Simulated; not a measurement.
The numbers below are computed, except where a source is named.
Initial-state core-level shifts of neutral bohrium when its valence configuration changes from [Rn] 5f14 6d5 7s2. Level of theory: scalar-relativistic Kohn-Sham, PBEsol, spin-unpolarised, spherical densities, finite nucleus; Fermi nuclear charge, rms radius 5.97 fm (estimated from 0.836 A^(1/3) + 0.57 fm) (a radial shooting solver on a logarithmic mesh with Libxc functionals). Shifts are changes of the shell-averaged eigenvalues in eV (positive: less bound); the change of the density at the nucleus, which sets a Mossbauer isomer shift, is in e/bohr^3, on a base of 2.563e+07.

| valence | 1s | 2p | 3p | 4s | density at nucleus |
|---|---|---|---|---|---|
| 5f14 6d6 7s1 | +1.165 | +1.243 | +1.225 | +1.218 | -874 |
| 5f13 6d5 7s2 7p1 | -10.814 | -11.256 | -11.854 | -11.664 | +743 |
| 5f14 6d4 7s2 7p1 | -3.533 | -3.588 | -3.571 | -3.566 | +203 |
| 5f14 6d5 7s1 7p1 | -2.113 | -2.079 | -2.086 | -2.091 | -776 |
| 5f14 6d5 7p2 | -4.015 | -3.946 | -3.961 | -3.972 | -1657 |
| 5f14 6d4.5 7s2 7p0.5 | -1.766 | -1.791 | -1.784 | -1.782 | +100 |
| 5f12 6d6 7s2 7p1 | -18.262 | -19.114 | -20.379 | -19.968 | +1294 |
| 5f13 6d6 7s2 | -7.072 | -7.456 | -8.073 | -7.889 | +525 |
| 5f12 6d7 7s2 | -14.322 | -15.114 | -16.398 | -15.995 | +1061 |

Run times: 10 timed runs behind this took 0.22 to 0.38 s of wall time each (median 0.24 s), on one thread (processor not recorded).
